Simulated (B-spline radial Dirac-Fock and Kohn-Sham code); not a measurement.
In the model described below, an N4 (4d3/2) vacancy in Fm²⁺, configuration [Rn] 5f12, inside a Watson sphere of charge -2 and radius 2.4 Å (a model of the Madelung potential; inside it an electron's potential energy is raised by 12.0 eV), lives for 0.11 fs, which corresponds to a natural width of 6.26 eV. Out of 1000 such holes, about 1.2 decay by emitting a photon, 856 by a Coster-Kronig transition that moves the hole within the N shell, and the rest by ordinary Auger emission. The strongest X-ray line is N4-N6 (its energy is left out as unreliable), with 50 % of the radiative rate. The strongest electron group is N4-N7O4 (its energy is left out as unreliable), with 15 % of the non-radiative rate. The Coster-Kronig yields by final subshell (the deeper hole where both stay in the shell) are N5 0.021, N6 0.640, N7 0.196. Independent-particle models tend to overestimate Coster-Kronig rates.

The run's input, task.json:

```json
{"items": [{
  "Z": 100,
  "q": 2,
  "cfg": [[1, 0, 2], [2, 0, 2], [2, 1, 6], [3, 0, 2], [3, 1, 6], [3, 2, 10], [4, 0, 2], [4, 1, 6], [4, 2, 10], [4, 3, 14], [5, 0, 2], [5, 1, 6], [5, 2, 10], [5, 3, 12], [6, 0, 2], [6, 1, 6]],
  "A": 257,
  "rrms": 5.8852,
  "watson": [-2, 2.4],
  "do": ["binding", "quiet", "decay"],
  "holes": ["K", "L1", "L2", "L3", "M1", "M2", "M3", "M4", "M5", "N1", "N2", "N3", "N4", "N5", "N6", "N7"]
}]}
```

Run with: `python xray_run.py task.json out`

Model: a relativistic independent-particle model: LDA orbitals of the hole state, radiative multipoles to third order, Auger rates from the Coulomb interaction with a continuum orbital, Dirac-Fock energies. Program: a B-spline atomic structure program.

Values without a named source are computed, but for edge energies of neutral atoms, which are taken from tables.
